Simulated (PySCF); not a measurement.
Choosing a molecule for a target property.

Species are written as SMILES; each is one conformer at its optimised geometry, gas phase, non-relativistic unless stated; the electronic structure was computed with PySCF and density fitting.

The conformers computed, where there is a choice (atom-mapped SMILES and torsion angles):
- `[O:1]=[C:2]([OH:3])[C:4]#[C:5][C:6]([F:7])([F:8])[F:9]`: H–O3–C2–O1 0°
- `[CH:1]#[C:2][CH2:3][C@H:4]([F:5])[SiH2:6][CH3:7]`: C2–C3–C4–F5 -172°, C3–C4–Si6–C7 176°
- `[CH3:1][NH:2][SiH:3]([O:4][CH3:5])[O:6][CH3:7]`: C1–N2–Si3–O4 169°, N2–Si3–O4–C5 63°, N2–Si3–O6–C7 171°
- `[CH:1]#[C:2][c:3]1[cH:4][c:5]([O:6][CH3:7])[s:8][n:9]1`: C4–C5–O6–C7 0°
- `[CH2:1]=[C:2]=[CH:3][CH2:4][Cl:5]`: C2–C3–C4–Cl5 -109°

Question: Wanted: electronic spatial extent ⟨r²⟩ about the centre of nuclear charge between 1000 bohr² and 1160 bohr² (PBE0/def2-SVPD) and lowest singlet excitation above 5.2 eV (TDDFT PBE0/def2-SVPD), at GFN2-xTB geometries. Which candidate meets both?
A. `O=C(C#CC(F)(F)F)O`
B. `CN[SiH](OC)OC`
C. `C#CC[C@H](F)[SiH2]C`
D. `C=C=CCCl`
E. `FC1=COC(F)=CC1`
F. `C#Cc1cc(OC)sn1`

Answer: B. Computed values:
```csv
species,electronic spatial extent ⟨r²⟩ about the centre of nuclear charge,lowest singlet excitation
C=C=CCCl,719 bohr²,5.80 eV
FC1=COC(F)=CC1,907 bohr²,5.32 eV
CN[SiH](OC)OC,1142 bohr²,6.03 eV
C#CC[C@H](F)[SiH2]C,1172 bohr²,6.66 eV
C#Cc1cc(OC)sn1,1500 bohr²,5.13 eV
O=C(C#CC(F)(F)F)O,1570 bohr²,4.80 eV
```

Question: Wanted: static isotropic polarisability above 80 au (PBE0/def2-SVPD) and HOMO–LUMO gap below 6 eV (PBE0/def2-SVPD), at GFN2-xTB geometries. Which candidate meets both?
A. `C#Cc1cc(OC)sn1`
B. `O=C(O)C#CC(F)(F)F`
C. `C#CC[C@H](F)[SiH2]C`
D. `CN[SiH](OC)OC`

Answer: A. Computed values:
```
            species  static isotropic polarisability  HOMO–LUMO gap
  O=C(O)C#CC(F)(F)F                          58.2 au        6.79 eV
      CN[SiH](OC)OC                          77.7 au        7.29 eV
C#CC[C@H](F)[SiH2]C                          85.0 au        8.29 eV
     C#Cc1cc(OC)sn1                         101.0 au        5.68 eV
```

Question: Wanted: lowest triplet excitation (Tamm–Dancoff) below 4.4 eV (TDA PBE0/def2-SVPD) and smallest rotational constant above 1.05 GHz (GFN2-xTB), at GFN2-xTB geometries. Which candidate meets both?
A. `C=C=CCCl`
B. `FC1=COC(F)=CC1`
C. `C#CC[C@H](F)[SiH2]C`
D. `C#Cc1cc(OC)sn1`
E. `O=C(C#CC(F)(F)F)O`
F. `CN[SiH](OC)OC`

Answer: B. Computed values:
```csv
species,lowest triplet excitation (Tamm–Dancoff),smallest rotational constant
C#Cc1cc(OC)sn1,3.39 eV,0.719 GHz
FC1=COC(F)=CC1,3.93 eV,1.146 GHz
O=C(C#CC(F)(F)F)O,4.34 eV,0.650 GHz
C=C=CCCl,4.47 eV,1.608 GHz
C#CC[C@H](F)[SiH2]C,5.41 eV,1.003 GHz
CN[SiH](OC)OC,5.78 eV,1.091 GHz
```

Run times: 6 timed runs behind this (TDDFT PBE0/def2-SVPD; inputs of 10 to 18 atoms) took 19 to 88 s of wall time each (median 36 s), on one thread of various AMD EPYC, Arm Neoverse and Intel Xeon processors (where recorded). Some hosts were shared with other jobs.
